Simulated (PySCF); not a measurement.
## Stationary points of AtS₂⁻

All numbers come from PBE0/[At def2-TZVPD with ECP60, S def2-TZVPD], scalar-relativistic core potentials, density fitting, no spin–orbit coupling, PySCF.

Relaxations began from a few typed shapes. The search is not exhaustive: other isomers or separated fragments can lie lower, and high-lying points may rest on an excited occupation.

**Question.** Order these stationary points by electronic energy, lowest first, in kJ/mol from the lowest minimum.
A. singlet D∞h: At–S 2.558 Å (×2); S–At–S 180.0°
B. singlet C2v: At–S 2.432 Å (×2); S–At–S 114.2°

**Answer.** B (0.0), A (120.9).

**Question.** Which of them are minima?

**Answer.** By energy in kJ/mol, 0.0: minimum; 120.9: saddle point, 1 imaginary mode.

Counting electrons, astatine keeps 4 of its valence electrons outside its bonds, so the VSEPR class is AX2E2 and the expected shape is bent (C2v), as computed.

For the lowest minimum: the lowest empty level of this anion is unbound, so it and the gap depend on the basis. With an element this heavy the missing spin–orbit coupling can shift these numbers.

The electron or spin density has lower symmetry than the nuclear frame for the singlet D∞h at 120.9 kJ/mol.

Time and hardware: of two timed runs behind this (inputs of 3 atoms), the shorter took 31 s of wall time and the longer 33 s, on 4 threads (processor not recorded).
